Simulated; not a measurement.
Reactions of C₃H₈Cl₂GaN, SMILES `CC(C)[NH][Ga]([Cl])[Cl]`.

Computed with an electronic-structure code on PBE0-D4/def2-TZVP structures; ΔE is electronic, products minus reactants. CBS: MP2 limit from def2 TZ/QZ plus the TZ coupled-cluster correction, frozen cores. This one scheme is used for every species. Functionals use def2-TZVPP. B3LYP here is the variant with VWN-RPA as its local correlation; programs differ in this. def2 core potentials past Kr. For Ga, Ge, I outer-core shells are correlated without core-valence functions, which leaves a few kJ/mol of doubt a bond. Scalar relativity is left out up to krypton. Each species was taken in one conformer, which may not be the lowest.

| reaction | PBE0-D4 (kJ/mol) | ωB97M-V (kJ/mol) | B3LYP-D4 (kJ/mol) | ωB97X-V (kJ/mol) |
| --- | --- | --- | --- | --- |
| `CC(C)[NH][Ga]([Cl])[Cl]` + `[Cl][Ge]([Cl])([Cl])[I]` → `[Cl][Ga]([Cl])[I]` + `CC(C)[NH][Ge]([Cl])([Cl])[Cl]` | -30 | -32 | -27 | -32 |
| `CC(C)[NH][Ga]([Cl])[Cl]` + HI → `CC(C)I` + `[NH2][Ga]([Cl])[Cl]` | -23 | -23 | -23 | -21 |
| `CC(C)[NH][Ga]([Cl])[Cl]` + H₂ → `[Cl][GaH][Cl]` + `CC(C)N` | 19 | 18 | 24 | 20 |
| `CC(C)[NH][Ga]([Cl])[Cl]` + `[NH2][AlH][Cl]` → `CC(C)[NH][AlH][Cl]` + `[NH2][Ga]([Cl])[Cl]` | 5 | 4 | 7 | 4 |
| `CC(C)[NH][Ga]([Cl])[Cl]` + `O[SiH3]` → `[SiH3][O][Ga]([Cl])[Cl]` + `CC(C)N` | -16 | -19 | -19 | -21 |
| `CC(C)[NH][Ga]([Cl])[Cl]` + `O=C/C=C\O` → `[Cl][Ga-]1([Cl])[O]C=CC=[O+]1` + `CC(C)N` | -111 | -116 | -114 | -119 |

(1) Give the CCSD(T)/CBS values in the same order. (An estimate is asked.)

Largest T1 diagnostic: 0.018, for `O=C/C=C\O`.

## Answers

(1) The calculation gave: -27, -30, 30, 7, -15, -111 kJ/mol.

Wall-clock times of runs on species here (2 to 16 atoms): PBE0-D4/def2-TZVPP single point (16 runs), 0.05 to 13 s each on 2 to 5 threads, plus one NVIDIA H100 GPU for 4 of the runs; PBE0-D4/def2-TZVP vibrational analysis (15 runs), 0.15 s to 6.7 min each on 2 to 5 threads, plus one NVIDIA H100 GPU for 3 of the runs. They ran on various AMD EPYC, Arm Neoverse and Intel Xeon processors (where recorded). Some hosts and some GPUs were shared, so the times are rough. The program was a development build.
